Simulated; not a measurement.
Program: an electronic-structure code.

Input file:

```yaml
crystal:
  periodic: [false, false, false]
  atoms:
    - { symbol: Ga, position_ang: [-0.097277, -0.195211, -0.136221] }
    - { symbol: Cl, position_ang: [0.047509, -0.445378, 2.001089] }
    - { symbol: O, position_ang: [1.38119, -0.225466, -1.093008] }
    - { symbol: H, position_ang: [2.21517, -0.349639, -0.66976] }
    - { symbol: "N", position_ang: [-1.696004, 0.039412, -0.914714] }
    - { symbol: H, position_ang: [-2.56295, 0.064271, -0.417358] }
    - { symbol: H, position_ang: [-1.819637, 0.160111, -1.899929] }
basis:
  gaussian: { orbitals: def2-SVP }
hamiltonian:
  xc: hf
md:
  timestep: 1000.0
  n_steps: 25
  ensemble: nvt_langevin
  temperature: 3000.0
  initial_velocities: maxwell_boltzmann
  seed: 209959
  friction: 0.01
  masses: [{ species: H, mass: 2.014 }]
```

Launched with:

```bash
$ dft run input.yaml --threads 1 --pin off --max-ram 2048MiB --backend cpu --events-out ev --progress --plain --runs-dir out
```

Question: What happens when this is run, and what is wrong with the input?

Answer: The time step is many times too long. The program accepted the input, but its numbers aren't properties of this system. The calculation hadn't finished when its time ran out.

```
md step     0: t =     0.00 fs  T =  2571.4 K  F+E_penalty+E_count = -68393.89485432 eV  E_kin = 2.326680 eV  (35 SCF iters)
md step     1: t =  1000.00 fs  T =  5095.4 K  F+E_penalty+E_count = -68352.22514152 eV  E_kin = 4.610433 eV  (1607 SCF iters)
Error: SIGTERM received: run cancelled behind 556 evaluations of the mean field
```

Run time: the run behind this (7 atoms in its input) was stopped at its time limit after 90 s of wall time on one thread of Arm Neoverse V1, with a peak memory of 0.21 GiB. The host was shared with other jobs. The program was a development build.
